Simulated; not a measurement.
# Strength of the O–Si bond: C2H6O4Si → Si(OH)3 + C2H3O

Species: C2H6O4Si `C=CO[Si](O)(O)O`, singlet; Si(OH)3, doublet; C2H3O (vinyloxy radical) `C=C[O]`, doublet. 

Shapes, held fixed at every level: PBE0-D4/def2-TZVP. Flexible molecules stand in one conformer, not always the lowest. Programs: an electronic-structure code. Electronic energies: no zero-point or thermal term.

Problem. Estimate ΔE of this reaction.

Solution. B2PLYP/def2-TZVPP gives ΔE = +430.3 kJ/mol; the levels span +339.5 to +455.0. The median of the levels is +426.0. Hartree–Fock misses the correlation of the pair that is broken and comes out low. No measured value is set beside it here. Spin contamination: C2H3O (⟨S²⟩ up to 0.92). Open shells run unrestricted unless RO is named.

| level | kind | ΔE (kJ/mol) |
| --- | --- | --- |
| HF/def2-TZVPP | Hartree–Fock | +339.5 |
| PBE-D4/def2-TZVPP | GGA | +410.3 |
| r2SCAN-D4/def2-TZVPP | meta-GGA | +414.2 |
| B3LYP-D4/def2-TZVPP | global hybrid | +426.4 |
| PBE0-D4/def2-TZVPP | global hybrid | +425.7 |
| wB97M-V/def2-TZVPP | range-separated hybrid | +455.0 |
| wB97X-V/def2-TZVPP | range-separated hybrid | +444.2 |
| B2PLYP/def2-TZVPP | double hybrid | +430.3 |

Time and hardware: 26 timed runs behind this (inputs of 6 to 13 atoms) took 2.6 s to 2.4 min of wall time each (median 3.9 s), on 2 threads of AMD EPYC 7R13 (where recorded), plus one NVIDIA H100 GPU for 8 of the runs. Some hosts and some GPUs were shared with other jobs. The program was a development build.
